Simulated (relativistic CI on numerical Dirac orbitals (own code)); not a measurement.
Md2+ (5f13) in a crystal field

Calculated by Dirac-Coulomb-Breit CI, separate exchange-only KLI orbitals for each configuration, a model potential for QED, one configuration in a parametric crystal field, unscaled Slater integrals (own radial code).

Field parameters in Wybourne normalisation; cubic f-shell fields have B⁴₄ = √(5/14) B⁴₀ and B⁶₄ = −√(7/2) B⁶₀. The field is a parameter set, without covalency.

S is read from ⟨S²⟩ = S(S + 1).

Powder χT (cm³ K mol⁻¹) by Van Vleck's formula, with temperature-independent terms:

```
                                                                                                             Field    2 K    5 K   10 K   20 K   50 K  100 K  200 K  300 K
C2v, B20 = -320, B22 = -500, B40 = 560, B42 = -280, B44 = -180, B60 = 240, B62 = -250, B64 = -220, B66 = -520 cm⁻¹   1.33   1.37   1.45   1.59   1.91   2.18   2.39   2.47
                                                           D3h, B20 = -350, B40 = -1150, B60 = 100, B66 = 870 cm⁻¹  0.697  0.724  0.769  0.859   1.13   1.56   2.12   2.35
                                                            D3h, B20 = 1490, B40 = 240, B60 = -680, B66 = -80 cm⁻¹    1.4   1.48   1.61   1.85    2.2   2.31    2.4   2.45
                                             D4h, B20 = -470, B40 = -1230, B44 = -1150, B60 = 980, B64 = -400 cm⁻¹   1.12   1.14   1.16    1.2   1.34   1.56   1.94   2.19
                                                                                     Oh, B40 = 910, B60 = 210 cm⁻¹  0.691  0.726  0.784  0.901   1.25   1.76   2.27   2.43
                                                                                    Oh, B40 = 3820, B60 = 780 cm⁻¹  0.673  0.682  0.697  0.728  0.818  0.968   1.27   1.55
```

Question: For D4h, B20 = -470, B40 = -1230, B44 = -1150, B60 = 980, B64 = -400 cm⁻¹: what effective moment follows at 300 K?

Answer: μ_eff = √(8χT) = 4.19 μB. The LS value g√(J(J + 1)) of the free ion's ²F°7/2 level is 4.54 μB.
